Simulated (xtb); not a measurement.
F3Gd (SMILES [F][Gd]([F])[F]), multiplicity 8, at a GFN2-xTB geometry (such geometries of metal compounds can be far from the true shape) (GFN-xTB holds the 4f electrons in the core, so unpaired electrons go into valence orbitals and the state isn't the physical one); xtb with GFN2-xTB with ALPB(water).

Starting point, a job that works:

Input for xtb:
```
$ xtb mol.xyz --gfn 2 --chrg 0 --uhf 7 --alpb water --json

# file mol.xyz
4

Gd     0.16090987    -0.19183516    -0.35220894
F     -1.72584718    -0.05273151     0.73507864
F     -0.65338502     1.74166647     0.24770069
F      1.23498424    -0.32477386     1.52181756
```

It converges to -14.87023 Eh.

Edit:
```diff
-$ xtb mol.xyz --gfn 2 --chrg 0 --uhf 7 --alpb water --json
+$ xtb mol.xyz --gfn 2 --uhf 7 --alpb water --json
+# file .CHRG
+1
+
```

Problem. What happens when this is run?

Solution. A .CHRG file left from another job sets the charge, as no --chrg was typed. The run ends without an error, but with the wrong result: -14.18457 Eh against -14.87023 Eh for the correct input (430.3 kcal/mol). Signs: gradient norm 0.014 Eh/bohr in place of 0.004 Eh/bohr.

Edit:
```diff
-Gd     0.16090987    -0.19183516    -0.35220894
-F     -1.72584718    -0.05273151     0.73507864
-F     -0.65338502     1.74166647     0.24770069
-F      1.23498424    -0.32477386     1.52181756
+Gd    0.30407559   -0.36251591   -0.66557844
+F    -3.26137850   -0.09964811    1.38909731
+F    -1.23471874    3.29127263    0.46808646
+F     2.33378198   -0.61373365    2.87581840
```

Problem. What happens when this is run?

Solution. Coordinates in bohr were typed where the program reads ångström. The run doesn't converge: `-1- scf: Self consistent charge iterator did not converge`.

Edit:
```diff
-$ xtb mol.xyz --gfn 2 --chrg 0 --uhf 7 --alpb water --json
+$ xtb mol.xyz --gfn 2 --chrg 0 --uhf 7 --alpb water --solvent --json
```

Problem. Predict the outcome of the edited job.

Solution. An option is misspelt. The program ignores the option; the run is otherwise unchanged.

Edit:
```diff
-$ xtb mol.xyz --gfn 2 --chrg 0 --uhf 7 --alpb water --json
+$ xtb mol.xyz --gfn 2 --chrg 0 --uhf 7 --alpb water --iterations 3 --json
```

Problem. What does the program do after this edit?

Solution. --iterations 3 is too few SCF cycles. The run doesn't converge: `-1- scf: Self consistent charge iterator did not converge`.
